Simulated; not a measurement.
The gradient vanishes at this geometry of [CHF2]−.

```xyz
4

C      0.1368     0.0000     0.0000
H      1.2130     0.0000     0.0000
F     -0.6748     1.1654     0.0000
F     -0.6748    -1.1654     0.0000
```
Charge -1, spin multiplicity 1.

**Question.** Minimum or saddle, according to PBE/def2-TZVPD, restricted as run?

**Answer.** First-order saddle, 1520i cm⁻¹. Vibrational wavenumbers (cm⁻¹): 1520i, 435, 940, 955, 1128, 3301. The lowest imaginary mode moves mainly H2. Stepping along it and relaxing lowers the energy by 42.7 kcal/mol: the bonds are kept, in a shape that is pyramidal, angles summing to 298° (that point against this one: C–F 1.49 against 1.42 Å; C–H 1.13 against 1.08 Å; sorted bond angles differing by up to 26°), and the point group is then Cs (minimum).
